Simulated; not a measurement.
Geometry optimisation, DFT PBE, scalar-relativistic, plane waves, PAW.

input.yaml

```yaml
crystal:
  lattice:
    - [7.14, 0.0, 0.0]
    - [-3.57, 6.183421, 0.0]
    - [0.0, 0.0, 13.9]
  atoms:
    - { symbol: Pt, position: [0.0, 0.0, 0.176259] }
    - { symbol: S, position: [0.3333333, 0.1666667, 0.2805755] }
    - { symbol: S, position: [0.1666667, 0.3333333, 0.0719424] }
    - { symbol: Pt, position: [0.0, 0.5, 0.176259] }
    - { symbol: S, position: [0.3333333, 0.6666667, 0.2805755] }
    - { symbol: S, position: [0.1666667, 0.8333333, 0.0719424] }
    - { symbol: Pt, position: [0.5, 0.0, 0.176259] }
    - { symbol: S, position: [0.8333333, 0.1666667, 0.2805755] }
    - { symbol: S, position: [0.6666667, 0.3333333, 0.0719424] }
    - { symbol: Pt, position: [0.5, 0.5, 0.176259] }
    - { symbol: S, position: [0.8333333, 0.6666667, 0.2805755] }
    - { symbol: S, position: [0.6666667, 0.8333333, 0.0719424] }
    - { symbol: C, position: [0.1792161, 0.8155454, 0.294964] }
    - { symbol: H, position: [0.1881086, 0.6941767, 0.3381295] }
    - { symbol: H, position: [0.1703236, 0.9369141, 0.3381295] }
basis:
  ecutwfc: 420.0
kpoints:
  mp_grid: { grid: [2, 2, 1] }
hamiltonian:
  xc: pbe
scf:
  occupations: { method: gaussian, width: 0.02 }
  lower_state_search: "off"
relax:
  f_tol: 0.03
  max_steps: 60
  adjacent_minimum: "off"
output:
  write_density: true
  write_potential: true
  elf: true
  volumetric_format: npy
```

Command:

```bash
$ dft run input.yaml --threads 2 --pin off --max-ram 5120MiB --backend cpu --events-out ev --progress --plain --runs-dir out
```

Where does it end, and by what steps?

The forces met the threshold. Limits of this set-up: coarse k mesh, slab without dipole correction. After 23 steps the energy has fallen by 9.018 eV; H14 moved furthest, 1.22 Å. Parted: S5–Pt10, S5–H14, Pt10–S11.

```csv
step,energy less start (eV),largest force component (eV/Å),accepted
0,0.0000,4.848,yes
1,-3.1149,3.302,yes
2,-5.1729,2.678,yes
3,-6.5348,2.058,yes
4,-7.4908,1.364,yes
5,-8.0420,0.613,yes
6,-8.3132,0.306,yes
7,-8.4418,0.495,yes
8,-8.6885,0.604,yes
9,-8.6593,1.928,no
10,-8.7950,0.455,yes
11,-8.8643,0.246,yes
12,-8.9165,0.151,yes
13,-8.9008,0.513,no
14,-8.9506,0.129,yes
15,-8.9782,0.273,yes
16,-8.9801,0.567,yes
17,-8.9859,0.436,yes
18,-8.8818,0.626,no
19,-8.9537,0.547,no
20,-9.0142,0.125,yes
21,-9.0162,0.090,yes
22,-9.0178,0.046,yes
23,-9.0183,0.007,yes
```

```xyz
15
Lattice="7.1400 0.0000 0.0000 -3.5700 6.1834 0.0000 0.0000 0.0000 13.9000" Properties=species:S:1:pos:R:3
Pt 0.020 -0.003 2.318
S 1.815 1.292 3.204
S -0.226 2.019 0.996
Pt -1.754 3.081 2.392
S -0.272 4.342 3.868
S -1.754 5.133 1.099
Pt 3.612 -0.003 2.318
S 5.386 0.998 3.578
S 3.856 2.020 0.997
Pt 1.815 2.879 1.518
S 3.904 4.341 3.868
S 1.816 5.153 1.006
C -1.754 4.795 4.847
H -1.754 4.151 5.737
H -1.755 5.849 5.156
```

Time of the run: 74 s on 2 CPU threads of a shared host.
